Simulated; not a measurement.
C16H8HfN8O⁻, that is HfO tetraazaporphyrin with one electron more. Charge -1, multiplicity 2. Geometry PBE-D4/def2-SVP, that of the neutral singlet; atoms count from 1.

```xyz
34

C     3.237    0.850    2.581
C     2.579    2.052    2.646
C     1.303    1.884    1.953
N     0.455    2.887    1.703
C    -0.619    2.802    0.911
C    -1.405    3.957    0.480
C    -2.318    3.507   -0.438
C    -2.108    2.067   -0.586
N    -2.732    1.316   -1.499
C    -2.420    0.048   -1.788
C    -2.968   -0.683   -2.930
C    -2.311   -1.885   -2.995
C    -1.349   -1.911   -1.894
N    -0.439   -2.876   -1.725
C     0.572   -2.829   -0.851
C     1.671   -3.793   -0.826
C     2.585   -3.343    0.092
C     2.061   -2.095    0.646
N     2.749   -1.304    1.477
C     2.375   -0.075    1.847
N     1.196    0.573    1.528
N     0.823   -1.845    0.086
N    -1.481   -0.747   -1.160
N    -1.108    1.672    0.282
H     4.235    0.588    2.949
H     2.914    3.001    3.079
H    -1.221    4.980    0.828
H    -3.055    4.075   -1.016
H    -3.731   -0.275   -3.602
H    -2.412   -2.689   -3.732
H     1.721   -4.673   -1.477
H     3.556   -3.769    0.367
Hf   -0.664   -0.411    0.863
O    -1.690   -1.055    2.201
```

In the def2 sets Hf takes a core potential; there is no spin–orbit coupling. Single mean-field runs in def2-TZVP are fitted with def2-universal-jkfit.

(1) Estimate the Mulliken populations of the heavy atoms from the PBE0/def2-TZVP orbitals of the program.

(2) Where does the spin sit?

(3) And the Mayer bond orders between heavy atoms (over 0.3)?

Answers

(1) 
| atom | charge (e) | spin (α − β) | d electrons |
| --- | --- | --- | --- |
| C1 | -0.22 | 0.12 | – |
| C2 | -0.20 | -0.06 | – |
| C3 | 0.21 | 0.15 | – |
| N4 | -0.23 | -0.08 | – |
| C5 | 0.21 | 0.15 | – |
| C6 | -0.20 | -0.06 | – |
| C7 | -0.22 | 0.12 | – |
| C8 | 0.24 | -0.03 | – |
| N9 | -0.27 | 0.19 | – |
| C10 | 0.24 | -0.03 | – |
| C11 | -0.22 | 0.12 | – |
| C12 | -0.20 | -0.06 | – |
| C13 | 0.21 | 0.15 | – |
| N14 | -0.23 | -0.08 | – |
| C15 | 0.21 | 0.15 | – |
| C16 | -0.20 | -0.06 | – |
| C17 | -0.22 | 0.12 | – |
| C18 | 0.24 | -0.03 | – |
| N19 | -0.27 | 0.19 | – |
| C20 | 0.24 | -0.03 | – |
| N21 | -0.30 | 0.02 | – |
| N22 | -0.30 | 0.02 | – |
| N23 | -0.30 | 0.02 | – |
| N24 | -0.30 | 0.02 | – |
| Hf33 | 0.97 | -0.01 | 2.00 |
| O34 | -0.64 | 0.01 | – |
Mulliken values depend strongly on the basis.

(2) Summed by element: C 0.72, N 0.30, H -0.02, Hf -0.01, O 0.01, of 1 unpaired in all. Largest on single atoms: N19 0.19, N9 0.19, C15 0.15.

(3) N21–Hf33 0.64 (2.21 Å); N22–Hf33 0.64 (2.21 Å); N23–Hf33 0.64 (2.21 Å); N24–Hf33 0.64 (2.21 Å); Hf33–O34 2.03 (1.80 Å); C1–C2 1.58 (1.37 Å); C1–C20 1.15 (1.46 Å); C2–C3 1.17 (1.46 Å); C3–N4 1.47 (1.34 Å); C3–N21 1.14 (1.38 Å); N4–C5 1.47 (1.34 Å); C5–C6 1.17 (1.46 Å); C5–N24 1.14 (1.38 Å); C6–C7 1.58 (1.37 Å); C7–C8 1.15 (1.46 Å); C8–N9 1.45 (1.34 Å); C8–N24 1.22 (1.38 Å); N9–C10 1.45 (1.34 Å); C10–C11 1.15 (1.46 Å); C10–N23 1.22 (1.38 Å); C11–C12 1.58 (1.37 Å); C12–C13 1.17 (1.46 Å); C13–N14 1.47 (1.34 Å); C13–N23 1.14 (1.38 Å); N14–C15 1.47 (1.34 Å); C15–C16 1.17 (1.46 Å); C15–N22 1.14 (1.38 Å); C16–C17 1.58 (1.37 Å); C17–C18 1.15 (1.46 Å); C18–N19 1.45 (1.34 Å); C18–N22 1.22 (1.38 Å); N19–C20 1.45 (1.34 Å); C20–N21 1.22 (1.38 Å).
